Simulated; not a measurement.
Reactions of C2H7BFNS (`CB(S)C(N)F`).

Computed with an electronic-structure code on PBE0-D4/def2-TZVP structures; ΔE is electronic, products minus reactants. CCSD(T)/CBS adds triple-zeta CCSD(T) − MP2 to the extrapolated MP2 energy (def2 sets, frozen cores). This one scheme is used for every species. DFT in def2-TZVPP. For Se outer-core shells are correlated without core-valence functions, which leaves a few kJ/mol of doubt a bond. Scalar relativity is left out up to krypton. Each species was taken in one conformer, which may not be the lowest.

```json
{"reaction": "`CB(S)C(N)F` + `C=COC` → `C=COB(C)S` + `CC(N)F`", "CCSD(T)/CBS(def2) (kJ/mol)": "-177"}
{"reaction": "`CB(S)C(N)F` + `CC(=N)O` → `CB(O)S` + `CC(=N)C(N)F`", "CCSD(T)/CBS(def2) (kJ/mol)": "-114"}
{"reaction": "`CB(S)C(N)F` + `OCF` → `CBS` + `NC(F)OCF`", "CCSD(T)/CBS(def2) (kJ/mol)": "29"}
{"reaction": "`CB(S)C(N)F` + `BCS` → `CB(S)S` + `BCC(N)F`", "CCSD(T)/CBS(def2) (kJ/mol)": "-111"}
{"reaction": "`CB(S)C(N)F` + `C[SiH2]Cl` → `CB(C)S` + `NC(F)[SiH2]Cl`", "CCSD(T)/CBS(def2) (kJ/mol)": "?"}
{"reaction": "`CB(S)C(N)F` + NH₃ → `CB(N)S` + `NCF`", "CCSD(T)/CBS(def2) (kJ/mol)": "?"}
{"reaction": "`CB(S)C(N)F` + `C[SiH2]C(F)F` → `CB(F)C(N)F` + `C[SiH2]C(F)S`", "CCSD(T)/CBS(def2) (kJ/mol)": "-71"}
{"reaction": "`CB(S)C(N)F` + `FCOC[SiH3]` → `CB(S)C[SiH3]` + `NC(F)OCF`", "CCSD(T)/CBS(def2) (kJ/mol)": "?"}
{"reaction": "`CB(S)C(N)F` + `CB(F)CCl` → `CB(S)CCl` + `CB(F)C(N)F`", "CCSD(T)/CBS(def2) (kJ/mol)": "4"}
{"reaction": "`CB(S)C(N)F` + H₂Se → `NC(F)[SeH]` + `CBS`", "CCSD(T)/CBS(def2) (kJ/mol)": "53"}
```

**Question.** Fill in the missing values. (Estimate.)

**Answer.** The calculation gave: `CB(S)C(N)F` + `C[SiH2]Cl` → `CB(C)S` + `NC(F)[SiH2]Cl`: +21.5 kJ/mol; `CB(S)C(N)F` + NH₃ → `CB(N)S` + `NCF`: -109.1 kJ/mol; `CB(S)C(N)F` + `FCOC[SiH3]` → `CB(S)C[SiH3]` + `NC(F)OCF`: -90.7 kJ/mol.

Largest T1 diagnostic: 0.013, for `C=COB(C)S`.

Wall-clock times of runs on species here (3 to 14 atoms): PBE0-D4/def2-TZVPP single point (28 runs), 0.46 to 10 s each on 2 to 4 threads, plus one NVIDIA H100 GPU for one of the runs; CCSD(T)/def2-TZVPP single point (28 runs), 1.4 s to 15 min each on 2 to 4 threads, plus one NVIDIA H100 GPU for 2 of the runs. They ran on various AMD EPYC, Arm Neoverse and Intel Xeon processors (where recorded). Some hosts and some GPUs were shared, and the program was a development build.
